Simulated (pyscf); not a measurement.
Optimised with ωB97X-D3(BJ)/def2-SVP in PySCF. Singlets are restricted, triplets unrestricted.

Singlet (Å):
```xyz
7

F      1.3167    -0.5220    -0.5713
C      0.0654    -0.6175    -1.0210
O     -0.7026    -0.1999    -0.0481
Si    -0.2326     0.3508     1.4758
F      0.5419    -0.7856     2.2709
F      0.6647     1.6553     1.3463
F     -1.5840     0.7031     2.2315
```

Triplet (Å):
```xyz
7

F     -0.8467    -1.6789    -2.1748
C      0.0639    -0.7409    -2.0115
O      0.2635    -0.1736    -0.8102
Si    -0.2050     1.3769    -0.4662
F     -1.7529     1.5809    -0.7795
F      0.6308     2.4205    -1.3306
F      0.0764     1.6145     1.0797
```

Problem. For these two minima of F–C:–O–Si(F)(F)–F (SMILES F[C]O[Si](F)(F)F), which spin state lies lower at ωB97X-D3(BJ)/def2-TZVP, and by how much (electronic energies)?

Solution. The singlet, by 50.9 kcal/mol. Zero-point energy shifts E(triplet) − E(singlet) by -0.2 kcal/mol. The 7 functionals that were run give +40.7 (r²SCAN) to +54.7 kcal/mol (ωB97M-D3(BJ)). Other isomers of F–C:–O–Si(F)(F)–F [singlet] were not searched in full and may lie lower. 

E(triplet) − E(singlet) by level (kcal/mol):

| level | gap |
|---|---|
| ωB97X-D3(BJ)/def2-TZVP | +50.9 |
| PBE/def2-TZVP | +46.5 |
| r²SCAN/def2-TZVP | +40.7 |
| B3LYP-D3(BJ)/def2-TZVP | +47.6 |
| PBE0-D3(BJ)/def2-TZVP | +43.7 |
| M06-2X/def2-TZVP | +48.3 |
| ωB97M-D3(BJ)/def2-TZVP | +54.7 |
| HF/def2-TZVP | +27.3 |

The triplet is the lowest one reached from the SCF start used.
